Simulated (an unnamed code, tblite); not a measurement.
Forces on Nb(NHMe)4 (C₄H₁₆N₄Nb) at its r2SCAN-D4/def2-SVP geometry. Charge 0, multiplicity 2.

In the def2 sets Nb takes a core potential; there is no spin–orbit coupling. The xTB rows come from tblite.

GFN1-xTB (tblite), largest force 0.71 eV/Å:

```xyz
25
positions Å, forces eV/Å
Nb    0.000    0.000    0.000    0.001   -0.001   -0.003
N    -1.909   -0.324   -0.488    0.696    0.134    0.089
C    -2.981    0.645   -0.636   -0.117    0.291   -0.001
H    -2.289   -1.273   -0.422   -0.118    0.224    0.029
H    -3.687    0.652    0.218    0.239   -0.189   -0.127
H    -2.557    1.661   -0.714   -0.033   -0.222    0.031
H    -3.577    0.474   -1.554    0.232   -0.141    0.203
N     0.289    0.238    1.962   -0.016   -0.098   -0.707
C     0.393   -0.783    2.990    0.008   -0.297    0.100
H     0.134    1.158    2.383   -0.027   -0.231    0.102
H    -0.521   -0.875    3.610    0.137    0.209   -0.216
H     0.568   -1.767    2.523   -0.047    0.217    0.042
H     1.241   -0.600    3.679   -0.188    0.143   -0.242
N     0.631    1.700   -0.837   -0.298   -0.561    0.325
C     0.299    2.241   -2.143   -0.151   -0.004   -0.275
H     1.449    2.177   -0.447   -0.085   -0.006   -0.240
H     1.112    2.121   -2.887   -0.047   -0.019    0.327
H    -0.588    1.725   -2.547    0.180    0.063    0.120
H     0.050    3.320   -2.099    0.136   -0.254    0.178
N     0.989   -1.613   -0.638   -0.383    0.525    0.296
C     2.288   -2.104   -0.211    0.259    0.010    0.176
H     0.706   -2.060   -1.514    0.230    0.014    0.109
H     3.096   -1.896   -0.940   -0.330   -0.002    0.016
H     2.576   -1.620    0.738   -0.100   -0.059   -0.195
H     2.284   -3.196   -0.027   -0.179    0.252   -0.138
```

GFN2-xTB (tblite), largest force 0.30 eV/Å:

```
Nb 0.001 -0.001 -0.003
N -0.067 0.212 0.128
C -0.122 0.126 -0.094
H -0.267 0.028 -0.080
H 0.174 -0.142 -0.127
H 0.047 -0.298 0.040
H 0.158 -0.082 0.209
N -0.121 -0.221 0.043
C 0.090 -0.127 0.122
H 0.055 -0.039 0.272
H 0.134 0.158 -0.153
H -0.053 0.297 -0.034
H -0.198 0.080 -0.172
N -0.033 -0.102 -0.231
C -0.099 0.110 -0.132
H 0.033 0.224 -0.164
H -0.054 0.012 0.253
H 0.206 0.025 0.221
H 0.129 -0.226 0.088
N 0.221 0.112 0.062
C 0.129 -0.108 0.104
H 0.179 -0.213 -0.028
H -0.255 -0.029 0.028
H -0.200 -0.025 -0.228
H -0.089 0.229 -0.124
```

r2SCAN-D4/def2-TZVP (unnamed code), largest force 0.42 eV/Å:

```
Nb 0.003 -0.002 -0.007
N -0.063 -0.267 0.008
C -0.282 0.303 -0.037
H 0.101 0.251 -0.015
H 0.201 -0.029 -0.206
H -0.082 -0.279 0.026
H 0.173 0.017 0.226
N -0.028 0.264 0.078
C 0.029 -0.316 0.266
H 0.038 -0.243 -0.112
H 0.222 0.052 -0.180
H -0.049 0.271 0.094
H -0.208 -0.018 -0.195
N 0.206 0.115 0.144
C -0.120 0.127 -0.376
H -0.214 -0.129 -0.104
H -0.189 0.015 0.219
H 0.233 0.116 0.131
H 0.068 -0.276 0.024
N -0.116 -0.109 -0.223
C 0.370 -0.113 0.147
H 0.075 0.122 0.231
H -0.234 -0.039 0.166
H -0.102 -0.109 -0.251
H -0.033 0.278 -0.055
```

Wall time with 25 atoms in the input: r2SCAN-D4/def2-TZVP single point in the unnamed code, 25 s on 4 threads, on Arm Neoverse V2. The hosts were shared with other jobs. The unnamed code was a development build.
